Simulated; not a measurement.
Program: an electronic-structure code.

The input (input.yaml):

```yaml
crystal:
  periodic: [false, false, false]
  atoms:
    - { symbol: W, position_ang: [0.0, 0.0, 0.0] }
    - { symbol: Cl, position_ang: [0.0, 0.0, 2.74] }
    - { symbol: Cl, position_ang: [2.39, 0.0, 0.0] }
    - { symbol: Cl, position_ang: [0.0, 2.39, 0.0] }
    - { symbol: H, position_ang: [-1.72, 0.0, 0.0] }
    - { symbol: Cl, position_ang: [0.0, -2.39, 0.0] }
    - { symbol: H, position_ang: [0.0, 0.0, -1.72] }
    - { symbol: Br, position_ang: [1.8861, 1.9648, 0.905] }
    - { symbol: H, position_ang: [1.0602, 1.1044, 2.2512] }
basis:
  gaussian: { orbitals: def2-SVP }
hamiltonian:
  xc: hf
neb:
  order_check: false
  images: 7
  f_tol: 0.05
  max_iterations: 8
  final_atoms:
    - { symbol: W, position_ang: [0.0, 0.0, 0.0] }
    - { symbol: Cl, position_ang: [0.0, 0.0, 2.74] }
    - { symbol: Cl, position_ang: [2.39, 0.0, 0.0] }
    - { symbol: Cl, position_ang: [0.0, 2.39, 0.0] }
    - { symbol: H, position_ang: [-1.72, 0.0, 0.0] }
    - { symbol: Cl, position_ang: [0.0, -2.39, 0.0] }
    - { symbol: H, position_ang: [0.0, 0.0, -1.72] }
    - { symbol: Br, position_ang: [1.8861, 1.9648, 0.905] }
    - { symbol: H, position_ang: [1.0602, 1.1044, 2.2512] }
  initial_path: idpp
  relax_end_points: true
```

Run as:

```bash
$ dft run input.yaml --threads 4 --pin off --max-ram 5120MiB --backend cpu --events-out ev --progress --plain --runs-dir out
```

Problem. Does this input run?

Solution. The program refused the input.

```
Error: invalid value for `basis.gaussian`: such a run doesn't read neb.relax_end_points; remove what it names
```

Cost: the run behind this (9 atoms in its input) lasted 0.03 s of wall time on 4 threads of Arm Neoverse V1. The host was shared, and the program was a development build.
